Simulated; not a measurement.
The lawrencium ion Lr45+, 58 electrons, occupied as [Kr] 4d10 4f12 (the NIST ground configuration).

Method: non-relativistic Kohn-Sham, LDA (Slater exchange, Perdew-Wang correlation), spin-unpolarised, spherical densities, point nucleus; relativity is left out, which matters for an element this heavy; computed with a radial shooting solver on a logarithmic mesh with Libxc functionals.

Energy parts (hartree):
| part | energy |
|---|---|
| total | -32407.5794 |
| kinetic | 32401.8746 |
| electron-nucleus | -72928.6899 |
| Hartree | 8559.4156 |
| exchange-correlation | -440.1796 |

Orbitals (lengths in bohr, moments of r in powers of bohr; <r^-3> diverges for s and p1/2):
[
 {"orbital": "1s", "occ.": "2", "eigenvalue (hartree)": "-4730.045", "<r^-3>": "-"},
 {"orbital": "2s", "occ.": "2", "eigenvalue (hartree)": "-892.0220", "<r^-3>": "-"},
 {"orbital": "2p", "occ.": "6", "eigenvalue (hartree)": "-868.5279", "<r^-3>": "40060"},
 {"orbital": "3s", "occ.": "2", "eigenvalue (hartree)": "-278.8489", "<r^-3>": "-"},
 {"orbital": "3p", "occ.": "6", "eigenvalue (hartree)": "-267.1067", "<r^-3>": "9370"},
 {"orbital": "3d", "occ.": "10", "eigenvalue (hartree)": "-245.1723", "<r^-3>": "1727"},
 {"orbital": "4s", "occ.": "2", "eigenvalue (hartree)": "-116.3270", "<r^-3>": "-"},
 {"orbital": "4p", "occ.": "6", "eigenvalue (hartree)": "-110.6705", "<r^-3>": "2725"},
 {"orbital": "4d", "occ.": "10", "eigenvalue (hartree)": "-100.1319", "<r^-3>": "475.3"},
 {"orbital": "4f", "occ.": "12", "eigenvalue (hartree)": "-85.63584", "<r^-3>": "133.6"}
]

The highest occupied level is 4f at -2330.3 eV. The density falls to 0.001 e/bohr^3 at r = 0.90 bohr. The electron density at the nucleus is 7.897e+05 e/bohr^3. Summed over all electrons, <r^2> = 3.218 bohr^2, which gives a Langevin (diamagnetic) susceptibility term of -2.55 x 10^-6 cm^3/mol. Virial ratio -V/T = 2.00018. For comparison, the ionisation energy in NIST's Atomic Spectra Database is 2190 eV (theoretical). In exact Kohn-Sham theory the highest level is minus the ionisation energy, but local and semilocal functionals leave it too shallow, through self-interaction and a potential that decays too fast; potentials with the right tail come closer.

Beside tabulated values, note that spin-unpolarised runs miss the spin-polarisation part of the exchange energy of open shells.

Time and hardware: the run behind this took 0.08 s on one thread (processor not recorded).
